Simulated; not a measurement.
All-electron atom: Be+ in [He] 2s1 (the NIST ground configuration). Calculated with a radial shooting solver on a logarithmic mesh with Libxc functionals: Dirac Kohn-Sham, LDA (Slater exchange, Perdew-Wang correlation), spin-unpolarised, spherical densities, finite nucleus; Fermi nuclear charge, rms radius 2.519 fm.

Radial electron density D(r) = 4 pi r^2 rho(r):

```
   r/bohr * D(r) (the largest magnitude, 3.88, reaches the edge; | marks zero)
  0.02117 | *
  0.02607 |  *
  0.03209 |    *
   0.0392 |      *
  0.04826 |         *
  0.05942 |             *
  0.07316 |                 *
  0.09007 |                       *
   0.1109 |                              *
   0.1365 |                                      *
   0.1681 |                                             *
    0.207 |                                                   *
   0.2548 |                                                      *
   0.3138 |                                                     *
   0.3832 |                                               *
   0.4718 |                                     *
   0.5809 |                          *
   0.7153 |               *
   0.8806 |        *
    1.084 |     *
    1.335 |     *
    1.644 |      *
    2.024 |      *
    2.491 |    *
    3.043 |  *
    3.747 | *
    4.613 *
     5.68 *
    6.993 *
```

D(r) has 2 maxima, at r = 0.265, 1.87 bohr, and minima at 1.21 bohr, inside which lie 2.07 electrons.

Run time: the calculation behind this took 0.03 s (wall time) on one thread (processor not recorded).
